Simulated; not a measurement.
# Reading a saddle point

A first-order saddle point of CH₇FOSi, singlet, PBE0-D4/def2-TZVP, with one imaginary mode of 594i cm⁻¹:

Si1  (-0.359, 1.079, -0.672)
F2  (-1.390, -0.368, -1.553)
H3  (0.538, 1.018, -1.849)
H4  (-1.592, 1.889, -0.733)
H5  (0.489, 1.824, 0.328)
H6  (-0.951, -0.843, -0.470)
O7  (-0.428, -0.381, 0.383)
C8  (0.711, -0.952, 1.016)
H9  (0.367, -1.687, 1.743)
H10  (1.364, -1.427, 0.282)
H11  (1.251, -0.153, 1.524)
(Å)

Computed with an electronic-structure code (basis: def2-TZVPP and def2-QZVPP); correlated methods freeze the cores. Extrapolation: Hartree–Fock as exp(−7.88 √X), correlation as X^−2.97.

(1) Which contacts change along the imaginary mode, and what lies on either side? (A judgement: the text doesn't fix the answer.)

(2) Which side is lower, and how far does the saddle lie above each? (An estimate is asked for; the value comes from the calculation.)

T1 diagnostic: at most 0.012.

Results:

(1) Computed: The step is SiH₃F ([F][SiH3]) + CH₄O ([CH3][OH]) → CH₆OSi ([CH3][O][SiH3]) + HF, with the molecules in contact on both sides. Shortening one way: Si1–O7, F2–H6; lengthening the same way: Si1–F2, H6–O7.
| pair | one side (Å) | saddle (Å) | other side (Å) |
| --- | --- | --- | --- |
| Si1–O7 | 2.96 | 1.80 | 1.66 |
| F2–H6 | 2.30 | 1.26 | 0.94 |
| Si1–F2 | 1.61 | 1.98 | 3.85 |
| H6–O7 | 0.96 | 1.10 | 1.64 |

(2) The calculation gives: The side with Si1–F2, H6–O7 short is lower by 0.182 eV; the saddle lies 1.205 eV above it and 1.023 eV above the other (CCSD(T) at an estimated basis limit (MP2 extrapolated from triple and quadruple zeta, plus CCSD(T) − MP2 in triple zeta); electronic energies).

The step is the kind of ligand exchange by which a precursor binds to a hydroxyl group, or is hydrolysed, in atomic layer deposition of oxides.

Labels in which every atom is bracketed show which atoms are joined, not bond orders.

For scale, one of the runs: CCSD(T)/def2-TZVPP, 233 basis functions (an equivalent command: `dft run in.yaml --threads 4`). Time: 52 s of wall clock on 4 CPU threads; the host was shared. Peak host memory: 4.3 GiB.
